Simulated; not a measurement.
**Nudged elastic band run: CH$_{5}$BNO, charge +1**

input.yaml

```yaml
crystal:
  periodic: [false, false, false]
  atoms:
    - { symbol: B, position_ang: [-0.08325, 1.014246, -0.902738] }
    - { symbol: "N", position_ang: [0.485998, -0.255094, -0.411704] }
    - { symbol: C, position_ang: [0.169101, -0.904988, 0.675518] }
    - { symbol: O, position_ang: [-0.696596, -0.558779, 1.517241] }
    - { symbol: H, position_ang: [0.343746, 1.442787, -1.919283] }
    - { symbol: H, position_ang: [-0.935465, 1.53441, -0.254635] }
    - { symbol: H, position_ang: [1.20689, -0.694044, -0.961371] }
    - { symbol: H, position_ang: [0.676645, -1.835072, 0.91123] }
    - { symbol: H, position_ang: [-1.16706, 0.256522, 1.345752] }
total_charge: 1
basis:
  gaussian: { orbitals: def2-SVP }
hamiltonian:
  xc: hf
neb:
  order_check: false
  images: 7
  f_tol: 0.05
  max_iterations: 60
  initial_path: idpp
  max_displacement: 0.5
  optimiser: lbfgs
  final_atoms:
    - { symbol: B, position_ang: [-0.03584899, 1.135079, -1.08976207] }
    - { symbol: "N", position_ang: [0.27722978, -0.07906228, -0.30111374] }
    - { symbol: C, position_ang: [-0.31801081, -0.37796021, 0.81564011] }
    - { symbol: O, position_ang: [-0.09611751, -1.39238097, 1.52901801] }
    - { symbol: H, position_ang: [0.575978, 1.29555435, -2.09039129] }
    - { symbol: H, position_ang: [-0.87662167, 1.85172808, -0.65502955] }
    - { symbol: H, position_ang: [0.98696301, -0.70850094, -0.64344767] }
    - { symbol: H, position_ang: [-1.08420226, 0.28618003, 1.20059796] }
    - { symbol: H, position_ang: [0.57063945, -2.01064905, 1.23449822] }
```

Run as:

```bash
$ dft run input.yaml --threads 1 --pin off --max-ram 2048MiB --backend cpu --events-out ev --progress --plain --runs-dir out
```

Output, in part (warnings, iteration lines, the closing report on the highest movable image, with atoms numbered from 0):

```
NEB end point (image 0): max|allowed force component| = 1.287e-2 eV/Å (the criterion of neb.relax_end_points is 1.000e-2)
NEB end point (image 8): max|allowed force component| = 4.648e-3 eV/Å (the criterion of neb.relax_end_points is 1.000e-2)
NEB iter   1: max|band force component| = 3.326e0 eV/Å  barrier→ = 1.2809 eV  barrier← = 1.2927 eV  Δτ_max = 0.0490 Å  (263 SCF iters)
NEB iter   2: max|band force component| = 3.850e0 eV/Å  barrier→ = 1.2609 eV  barrier← = 1.2727 eV  Δτ_max = 0.0551 Å  (193 SCF iters)
NEB iter   3: max|band force component| = 4.139e0 eV/Å  barrier→ = 1.2938 eV  barrier← = 1.3056 eV  Δτ_max = 0.0616 Å  (191 SCF iters)
NEB iter   4: max|band force component| = 5.464e0 eV/Å  barrier→ = 1.3429 eV  barrier← = 1.3547 eV  Δτ_max = 0.0343 Å  (192 SCF iters)
NEB iter   5: max|band force component| = 5.390e-1 eV/Å  barrier→ = 1.1590 eV  barrier← = 1.1708 eV  Δτ_max = 0.0044 Å  (177 SCF iters)
NEB iter   6: max|band force component| = 5.187e-1 eV/Å  barrier→ = 1.1553 eV  barrier← = 1.1671 eV  Δτ_max = 0.0476 Å  (178 SCF iters)
NEB iter   7: max|band force component| = 1.628e0 eV/Å  barrier→ = 1.1606 eV  barrier← = 1.1724 eV  Δτ_max = 0.0251 Å  (170 SCF iters)
NEB iter   8: max|band force component| = 1.986e0 eV/Å  barrier→ = 1.1728 eV  barrier← = 1.1846 eV  Δτ_max = 0.0341 Å  (174 SCF iters)
NEB iter   9: max|band force component| = 2.686e0 eV/Å  barrier→ = 1.1968 eV  barrier← = 1.2086 eV  Δτ_max = 0.0185 Å  (172 SCF iters)
NEB iter  10: max|band force component| = 2.579e-1 eV/Å  barrier→ = 1.1390 eV  barrier← = 1.1508 eV  CI = image 4  Δτ_max = 0.0049 Å  (159 SCF iters)
NEB iter  11: max|band force component| = 2.203e-1 eV/Å  barrier→ = 1.1376 eV  barrier← = 1.1494 eV  CI = image 4  Δτ_max = 0.0695 Å  (172 SCF iters)
NEB iter  12: max|band force component| = 5.347e-1 eV/Å  barrier→ = 1.1300 eV  barrier← = 1.1418 eV  CI = image 4  Δτ_max = 0.0096 Å  (170 SCF iters)
NEB iter  13: max|band force component| = 5.674e-1 eV/Å  barrier→ = 1.1278 eV  barrier← = 1.1396 eV  CI = image 4  Δτ_max = 0.0114 Å  (176 SCF iters)
NEB iter  14: max|band force component| = 8.234e-1 eV/Å  barrier→ = 1.1284 eV  barrier← = 1.1402 eV  CI = image 4  Δτ_max = 0.0064 Å  (171 SCF iters)
NEB iter  15: max|band force component| = 1.729e-1 eV/Å  barrier→ = 1.1254 eV  barrier← = 1.1372 eV  CI = image 4  Δτ_max = 0.0012 Å  (160 SCF iters)
NEB iter  16: max|band force component| = 1.637e-1 eV/Å  barrier→ = 1.1252 eV  barrier← = 1.1370 eV  CI = image 4  Δτ_max = 0.0172 Å  (124 SCF iters)
NEB iter  17: max|band force component| = 1.608e-1 eV/Å  barrier→ = 1.1242 eV  barrier← = 1.1360 eV  CI = image 4  Δτ_max = 0.0127 Å  (168 SCF iters)
NEB iter  18: max|band force component| = 5.647e-1 eV/Å  barrier→ = 1.1264 eV  barrier← = 1.1382 eV  CI = image 4  Δτ_max = 0.0102 Å  (172 SCF iters)
NEB iter  19: max|band force component| = 8.456e-1 eV/Å  barrier→ = 1.1297 eV  barrier← = 1.1415 eV  CI = image 4  Δτ_max = 0.0056 Å  (179 SCF iters)
NEB iter  20: max|band force component| = 8.874e-2 eV/Å  barrier→ = 1.1233 eV  barrier← = 1.1351 eV  CI = image 4  Δτ_max = 0.0007 Å  (164 SCF iters)
NEB iter  21: max|band force component| = 7.000e-2 eV/Å  barrier→ = 1.1232 eV  barrier← = 1.1350 eV  CI = image 4  Δτ_max = 0.0059 Å  (122 SCF iters)
NEB iter  22: max|band force component| = 1.566e-1 eV/Å  barrier→ = 1.1231 eV  barrier← = 1.1349 eV  CI = image 4  Δτ_max = 0.0026 Å  (172 SCF iters)
NEB iter  23: max|band force component| = 1.995e-1 eV/Å  barrier→ = 1.1233 eV  barrier← = 1.1351 eV  CI = image 4  Δτ_max = 0.0037 Å  (144 SCF iters)
NEB iter  24: max|band force component| = 3.122e-1 eV/Å  barrier→ = 1.1237 eV  barrier← = 1.1355 eV  CI = image 4  Δτ_max = 0.0054 Å  (150 SCF iters)
NEB iter  25: max|band force component| = 4.402e-1 eV/Å  barrier→ = 1.1247 eV  barrier← = 1.1365 eV  CI = image 4  Δτ_max = 0.0030 Å  (157 SCF iters)
NEB iter  26: max|band force component| = 5.296e-2 eV/Å  barrier→ = 1.1228 eV  barrier← = 1.1346 eV  CI = image 4  Δτ_max = 0.0004 Å  (142 SCF iters)
NEB iter  27: max|band force component| = 5.206e-2 eV/Å  barrier→ = 1.1228 eV  barrier← = 1.1346 eV  CI = image 4  Δτ_max = 0.0089 Å  (119 SCF iters)
NEB iter  28: max|band force component| = 2.932e-1 eV/Å  barrier→ = 1.1235 eV  barrier← = 1.1353 eV  CI = image 4  Δτ_max = 0.0052 Å  (176 SCF iters)
NEB iter  29: max|band force component| = 4.318e-1 eV/Å  barrier→ = 1.1244 eV  barrier← = 1.1362 eV  CI = image 4  Δτ_max = 0.0028 Å  (149 SCF iters)
NEB iter  30: max|band force component| = 4.160e-2 eV/Å  barrier→ = 1.1227 eV  barrier← = 1.1345 eV  CI = image 4  Δτ_max = 0.0310 Å  (132 SCF iters)
NEB iter  31: max|band force component| = 1.255e-1 eV/Å  barrier→ = 1.1228 eV  barrier← = 1.1346 eV  CI = image 4  Δτ_max = 0.0155 Å  (25 SCF iters)
NEB iter  32: max|band force component| = 1.483e-1 eV/Å  barrier→ = 1.1237 eV  barrier← = 1.1355 eV  CI = image 4  Δτ_max = 0.0078 Å  (171 SCF iters)
NEB iter  33: max|band force component| = 7.858e-2 eV/Å  barrier→ = 1.1228 eV  barrier← = 1.1346 eV  CI = image 4  Δτ_max = 0.0139 Å  (171 SCF iters)
NEB iter  34: max|band force component| = 3.350e-2 eV/Å  barrier→ = 1.1225 eV  barrier← = 1.1343 eV  CI = image 4  Δτ_max = 0.0000 Å  (383 SCF iters)
Total energy: -5288.98449892 eV, -194.3665953329 hartree
Atom 0 at    -0.559833     0.508538    -1.245172 Å, force    -0.002886     0.004873     0.000145 eV/Å
Atom 1 at     0.447766    -0.027158    -0.355148 Å, force     0.015355    -0.004506     0.004178 eV/Å
Atom 2 at     0.147755    -0.693177     0.788537 Å, force    -0.024548     0.008126    -0.004846 eV/Å
Atom 3 at     0.165351    -0.158782     1.902674 Å, force     0.004470    -0.004057     0.000325 eV/Å
Atom 4 at    -0.184982     0.999052    -2.257031 Å, force    -0.000541    -0.001326    -0.000928 eV/Å
Atom 5 at    -1.695573     0.436726    -0.891080 Å, force    -0.000145    -0.002082     0.000116 eV/Å
Atom 6 at     1.411113    -0.093903    -0.655829 Å, force    -0.000800     0.000875    -0.001980 eV/Å
Atom 7 at    -0.142958    -1.743545     0.802567 Å, force     0.007762    -0.002493     0.002890 eV/Å
Atom 8 at     0.411370     0.772237     1.910491 Å, force     0.001333     0.000589     0.000100 eV/Å
Dipole moment:     0.314885    -0.121036     0.192399 e Å
```

It converged. The band force fell under the threshold earlier too, but the program's further tests of the path sent the band on. Another band between the same ends (7 images) ends at a top of the same energy, where a vibrational analysis finds 1 clearly imaginary mode. Limits of this set-up: the dipole of an ion depends on the origin.

Final band (atoms are numbered from 1 in the order of the input):

```csv
image,path coordinate (Å),energy (kcal/mol),dihedral B1–N2–C3–O4 (°)
0,0.00,0.0,0
1,0.66,2.5,-23
2,1.32,9.8,-50
3,1.97,19.8,-77
4,2.63,25.9,-99
5,3.25,19.7,-115
6,3.86,9.5,-136
7,4.47,2.3,-158
8,5.09,-0.3,180
```

The run took 7.2 min on 1 CPU thread of a shared host.
